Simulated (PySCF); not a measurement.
**Electron correlation in Fm⁸⁵⁺ (fermium, charge +85)**

[Ne] 3s2 3p3, high-spin 4S determinant. Computed with PySCF 2.14 in an even-tempered Gaussian basis (16 s from 33 bohr⁻², ratio 2.5; 10 p from 43 bohr⁻², ratio 2.5; 4 d from 160 bohr⁻², ratio 2.7; 4 f from 240 bohr⁻², ratio 2.7), with the non-relativistic Hamiltonian (point nucleus). Frozen: 1s2; 13 electrons correlated; the 17 highest virtual orbitals of each spin left out.

```csv
level,correlation energy (mhartree)
CCSD,-546.81
(T),-0.45
CCSD(T),-547.26
```

Diagnostics: T1 = 8.4e-05, D1 = 0.0003, largest double amplitude 0.017.

A non-relativistic calculation at this Z misses sizeable relativistic shifts. Spin-orbit coupling is strong in this species (close to jj coupling), so the high-spin LS determinant is a model state, not a physical level.

Cost of the coupled-cluster step: about 30 core-seconds, for 13 correlated electrons.

Iterations:

```
CC2 = 0
CCSD nocc = (np.int64(8), np.int64(5)), nmo = (76, 76)
frozen orbitals [[0, 77, 78, 79, 80, 81, 82, 83, 84, 85, 86, 87, 88, 89, 90, 91, 92, 93], [0, 77, 78, 79, 80, 81, 82, 83, 84, 85, 86, 87, 88, 89, 90, 91, 92, 93]]
max_cycle = 100
direct = 0
conv_tol = 1e-08
conv_tol_normt = 1e-06
diis_space = 8
diis_start_cycle = 0
Init t2, MP2 energy = -0.529486205606801
Init E_corr(UCCSD) = -0.529486205606803
cycle = 1  E_corr(UCCSD) = -0.543933994816347  dE = -0.0144477892  norm(t1,t2) = 0.00612071
cycle = 2  E_corr(UCCSD) = -0.546317662490933  dE = -0.00238366767  norm(t1,t2) = 0.00109004
cycle = 3  E_corr(UCCSD) = -0.546816648781108  dE = -0.00049898629  norm(t1,t2) = 0.000200103
cycle = 4  E_corr(UCCSD) = -0.546814646346014  dE = 2.00243509e-06  norm(t1,t2) = 3.24569e-06
cycle = 5  E_corr(UCCSD) = -0.546814647364962  dE = -1.0189477e-09  norm(t1,t2) = 9.10499e-09
UCCSD converged
E(UCCSD) = -21417.37943638892  E_corr = -0.546814647364962
UCCSD(T) correction = -0.000449485065853493
```

At this charge a non-relativistic calculation is a model, useful for the Z dependence of the correlation energy.

Spin-orbit coupling is strong in this species, so the high-spin LS determinant is a model state.
